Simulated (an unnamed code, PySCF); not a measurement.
This singlet lies 2.30 eV below the relaxed triplet at the level frozen-core CCSD(T)/cc-pVTZ // PBE0-D4/def2-SVP (unnamed code).

Level of theory: PBE0-D4/def2-TZVP // PBE0-D4/def2-SVP run with PySCF.

```python
import json, numpy as np
from pyscf import gto, dft
from fastk import lowrank_exchange
atoms = """
N     -0.742238    -0.069957     0.072408
C      0.325453    -0.754409     0.456464
O      1.455571    -0.200100     0.067826
H     -1.662293    -0.409691     0.319596
H     -0.708156     0.803594    -0.472273
H      1.331661     0.630562    -0.444020
"""
def scf(charge, spin, dm0=None):
    mol = gto.M(atom=atoms, basis='def2-tzvp', ecp={}, charge=charge, spin=spin, verbose=4, max_memory=15120)
    mf = dft.KS(mol, xc='pbe0').density_fit(auxbasis="def2-universal-jkfit")
    mf.disp = 'd4'
    mf.grids.level = 3
    mf.conv_tol = 1e-8
    mf.max_cycle = 60
    mf.kernel(dm0)
    if not mf.converged:
        mf = mf.newton().run(mf.mo_coeff, mf.mo_occ).undo_soscf()
    return mf
mf = scf(0, 0)
lowrank_exchange(mf)  # same exchange matrices as the stock routine, built faster for response steps
e, occ = np.ravel(mf.mo_energy), np.ravel(mf.mo_occ)
ev = 27.211386245988
occupied, empty = np.sort(e[occ > 0]) * ev, np.sort(e[occ == 0]) * ev
print("highest occupied levels (eV):", np.round(occupied[-6:], 3))
print("lowest empty levels (eV):", np.round(empty[:6], 3))
res = dict(converged=bool(mf.converged), energy=mf.e_tot, dispersion=float(mf.get_dispersion()) if mf.do_disp() else 0.0, nlc=bool(mf.do_nlc()), nao=mf.mol.nao, cycles=mf.cycles,
           occupied=occupied[-8:].tolist(), empty=empty[:8].tolist(), dipole=mf.dip_moment().tolist(), s2=float(mf.spin_square()[0]),
           mulliken=mf.mulliken_pop(verbose=3)[1].tolist(), meta_lowdin=mf.mulliken_meta(verbose=3)[1].tolist())
mf.grids = dft.gen_grid.Grids(mf.mol).set(level=1).build()  # coarser grid for the response steps
res["stable_to_uks"] = bool(mf.stability(internal=False, external=True, return_status=True)[3])
for singlet, n in ((True, 6), (False, 3)):
    td = mf.TDA(); td.singlet = singlet; td.nstates = n; td.conv_tol = 1e-4; td.kernel(); td.analyze(verbose=3)
    res["singlets" if singlet else "triplets"] = dict(e=(td.e * ev).tolist(), converged=np.ravel(td.converged).tolist(), f=td.oscillator_strength().tolist() if singlet else None)
json.dump(res, open("result.json", "w"))
```

Output (fastk is a local helper that only speeds up exchange builds; the second block of atomic charges is the meta-Löwdin one):

```
nuclear repulsion = 71.2631277266572
number of shells = 45
number of NR pGTOs = 162
number of NR cGTOs = 111
basis = def2-tzvp
ecp = {}

******** <class 'pyscf.df.df_jk.DFRKS'> ********
method = DFRKS
initial guess = minao
damping factor = 0
level_shift factor = 0
DIIS = <class 'pyscf.scf.diis.CDIIS'>
diis_start_cycle = 1
diis_space = 8
diis_damp = 0
SCF conv_tol = 1e-08
SCF conv_tol_grad = None
SCF max_cycles = 60
direct_scf = False
XC library pyscf.dft.libxc version 7.1.2
    S. Lehtola, C. Steigemann, M. J. T. Oliveira, and M. A. L. Marques,  SoftwareX 7, 1–5 (2018)
XC functionals = pbe0
    C. Adamo and V. Barone,  J. Chem. Phys. 110, 6158 (1999)
    M. Ernzerhof and G. E. Scuseria,  J. Chem. Phys. 110, 5029 (1999)
radial grids:
    Treutler-Ahlrichs [JCP 102, 346 (1995); DOI:10.1063/1.469408] (M4) radial grids

becke partition: Becke, JCP 88, 2547 (1988); DOI:10.1063/1.454033
grids dens level: 3
symmetrized grids: False
small_rho_cutoff = 0
Initial guess from minao.
tot grids = 71528
******** <class 'pyscf.df.df.DF'> ********
auxbasis = def2-universal-jkfit
Calc dispersion correction with DFTD4.
Parameters: xc=pbe0, atm=True
init E= -170.058368741436
  HOMO = -0.254614838133403  LUMO = -0.0463706115035407  gap/eV = 5.66661
cycle= 1 E= -169.640642305173  delta_E= 0.418  |g|= 0.581  |ddm|= 1.82
  HOMO = -0.18896351505779  LUMO = 0.0137783035833756  gap/eV = 5.51689
cycle= 2 E= -169.563196937689  delta_E= 0.0774  |g|= 0.883  |ddm|= 1.07
  HOMO = -0.227329035583175  LUMO = 0.0116698665172761  gap/eV = 6.50349
cycle= 3 E= -169.704784896969  delta_E= -0.142  |g|= 0.115  |ddm|= 0.603
  HOMO = -0.238819400805639  LUMO = 0.0139320242440778  gap/eV = 6.87772
cycle= 4 E= -169.707117056958  delta_E= -0.00233  |g|= 0.0395  |ddm|= 0.0996
  HOMO = -0.236437481321197  LUMO = 0.0161419133689315  gap/eV = 6.87304
cycle= 5 E= -169.707424640426  delta_E= -0.000308  |g|= 0.00847  |ddm|= 0.0256
  HOMO = -0.235552651855961  LUMO = 0.0155780418043686  gap/eV = 6.83361
cycle= 6 E= -169.707437536855  delta_E= -1.29e-05  |g|= 0.00335  |ddm|= 0.00833
  HOMO = -0.236136628183015  LUMO = 0.015613038811951  gap/eV = 6.85046
cycle= 7 E= -169.707440046791  delta_E= -2.51e-06  |g|= 0.000533  |ddm|= 0.00394
  HOMO = -0.236035321583582  LUMO = 0.0156282282094519  gap/eV = 6.84811
cycle= 8 E= -169.707440121893  delta_E= -7.51e-08  |g|= 9.93e-05  |ddm|= 0.000553
  HOMO = -0.23604347935623  LUMO = 0.0156259252325477  gap/eV = 6.84827
cycle= 9 E= -169.707440124411  delta_E= -2.52e-09  |g|= 1.3e-05  |ddm|= 0.000137
  HOMO = -0.236044989025878  LUMO = 0.0156275840234893  gap/eV = 6.84836
Extra cycle  E= -169.707440124404  delta_E= 6.76e-12  |g|= 1.74e-05  |ddm|= 3.04e-05
converged SCF energy = -169.707440124404
highest occupied levels (eV): [-15.843 -15.466 -11.926 -11.2    -8.872  -6.423]
lowest empty levels (eV): [0.425 0.561 1.543 2.397 4.98  5.926]
Calc dispersion correction with DFTD4.
Parameters: xc=pbe0, atm=True
Dipole moment(X, Y, Z, Debye): -2.23173,  3.06720, -1.82071
 ** Mulliken atomic charges  **
charge of    0N =     -0.36619
charge of    1C =     -0.00011
charge of    2O =     -0.32229
charge of    3H =      0.27067
charge of    4H =      0.17583
charge of    5H =      0.24209
 ** Mulliken atomic charges  **
charge of    0N =     -0.36073
charge of    1C =      0.00946
charge of    2O =     -0.39114
charge of    3H =      0.26851
charge of    4H =      0.18950
charge of    5H =      0.28440
tot grids = 22896
rhf_real2complex: lowest eigs of H = [0.16049822 0.20221527 0.24261611]
<class 'pyscf.df.df_jk.DFRKS'> wavefunction is stable in the real -> complex stability analysis
rhf_external: lowest eigs of H = [0.0790133  0.16835375 0.19544628]
<class 'pyscf.df.df_jk.DFRKS'> wavefunction is stable in the RHF/RKS -> UHF/UKS stability analysis

******** <class 'pyscf.tdscf.rks.TDA'> for <class 'pyscf.df.df_jk.DFRKS'> ********
nstates = 6 singlet
deg_eia_thresh = 1.000e-03
wfnsym = None
conv_tol = 0.0001
eigh lindep = 1e-12
eigh level_shift = 0
eigh max_cycle = 100

Excitation energies (eV)
[5.5129663  5.98727793 6.77513381 7.53098116 7.61643064 8.84224387]

** Singlet excitation energies and oscillator strengths **
Excited State   1:      5.51297 eV    224.90 nm  f=0.0461
Excited State   2:      5.98728 eV    207.08 nm  f=0.1671
Excited State   3:      6.77513 eV    183.00 nm  f=0.1132
Excited State   4:      7.53098 eV    164.63 nm  f=0.0694
Excited State   5:      7.61643 eV    162.79 nm  f=0.0008
Excited State   6:      8.84224 eV    140.22 nm  f=0.2899

******** <class 'pyscf.tdscf.rks.TDA'> for <class 'pyscf.df.df_jk.DFRKS'> ********
nstates = 3 triplet
deg_eia_thresh = 1.000e-03
wfnsym = None
conv_tol = 0.0001
eigh lindep = 1e-12
eigh level_shift = 0
eigh max_cycle = 100

Excitation energies (eV)
[3.35650343 5.09544427 6.33465287]

** Triplet excitation energies and oscillator strengths **
Excited State   1:      3.35650 eV    369.38 nm  f=0.0000
Excited State   2:      5.09544 eV    243.32 nm  f=0.0000
Excited State   3:      6.33465 eV    195.72 nm  f=0.0000
```

Cost: very roughly 60 core-seconds.
